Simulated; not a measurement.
Reactions of CH5Cl2NSi (`C[Si](N)(Cl)Cl`).

Program: an electronic-structure code. Geometries: PBE0-D4/def2-TZVP. ΔE: electronic, gas phase. CCSD(T)/CBS adds triple-zeta CCSD(T) − MP2 to the extrapolated MP2 energy (def2 sets, frozen cores). This one scheme is used for every species, atoms too. Open shells (•) are unrestricted, without spin–orbit coupling. Spin–orbit coupling would lower the free atoms: a little for Cl. Each species was taken in one conformer, which may not be the lowest.

(1) Order these by ΔE at CCSD(T)/CBS, lowest first. (An estimate is asked.)
A. `C[Si](N)(Cl)Cl` + H₂ → `N[SiH](Cl)Cl` + CH₄
B. `C[Si](N)(Cl)Cl` → Cl₂ + `C[Si]N`
C. `C[Si](N)(Cl)Cl` + HCl → `C[Si](Cl)(Cl)Cl` + NH₃
D. `C[Si](N)(Cl)Cl` + H₂S → `C[Si](N)(S)Cl` + HCl
E. `C[Si](N)(Cl)Cl` + NH₃ → `N[Si](N)(Cl)Cl` + CH₄
F. `C[Si](N)(Cl)Cl` + `N[SiH3]` → `N[SiH2][Si](N)(Cl)Cl` + CH₄
G. `C[Si](N)(Cl)Cl` + H₂ → `C[SiH](N)Cl` + HCl
H. `C[Si](N)(Cl)Cl` → Cl• + `C[Si](N)Cl`•

Largest T1 diagnostic: 0.013, for `C[Si]N`.

Results:

(1) E (-67.9 kJ/mol), C (-33.4 kJ/mol), A (-11.8 kJ/mol), F (+8.8 kJ/mol), D (+38.2 kJ/mol), G (+86.2 kJ/mol), H (+492.3 kJ/mol), B (+555.6 kJ/mol).

Wall-clock times of runs on species here: PBE0-D4/def2-TZVP vibrational analysis (14 runs), 0.15 s to 4.5 min each. They ran on 2 to 4 threads of various AMD EPYC, Arm Neoverse and Intel Xeon processors (where recorded), plus one NVIDIA H100 GPU for one of the runs. Some shared hosts and GPUs; development build.
